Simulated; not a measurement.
Reactions of BH$_{5}$N$_{2}$ (`NBN`).

Gas-phase electronic energies from the program, PBE0-D4/def2-TZVP geometries. CCSD(T)/CBS adds triple-zeta CCSD(T) − MP2 to the extrapolated MP2 energy (def2 sets, frozen cores). This one scheme is used for every species. Functionals use def2-TZVPP. One conformer a species, not always the lowest.

| reaction | CCSD/CBS(def2) (kJ/mol) | ωB97M-V (kJ/mol) | PBE-D4 (kJ/mol) | CCSD(T)/CBS(def2) (kJ/mol) |
| --- | --- | --- | --- | --- |
| `NBN` + `OC[SiH2]F` → `NBOC[SiH2]F` + NH₃ | -29 | -26 | -22 | -30 |
| `NBN` + `OCF` → `NBOCF` + NH₃ | -24 | -23 | -19 | -24 |
| `NBN` + `C[SiH2]Cl` → `NBC[SiH2]Cl` + NH₃ | 78 | 78 | 75 | 75 |
| `NBN` + `O[SiH2]F` → `NBO[SiH2]F` + NH₃ | -30 | -28 | -23 | -30 |
| `NBN` + `PS` → `NBPS` + NH₃ | 86 | 89 | 78 | 82 |
| `NBN` + `CCN` → `CCNBN` + NH₃ | -7 | -6 | -7 | -8 |
| `NBN` + H₂O → `NBO` + NH₃ | -25 | -27 | -25 | -25 |
| `NBN` + H–F → `NBF` + NH₃ | -44 | -48 | -43 | -43 |

Largest T1 diagnostic: 0.014, for `NBPS`.

Wall times of runs on species here: PBE0-D4/def2-TZVP vibrational analysis (13 runs), 0.8 s to 2.4 min each. They ran on 2 threads of AMD EPYC 7R13 or Arm Neoverse V1 (where recorded). Some shared hosts; development build.
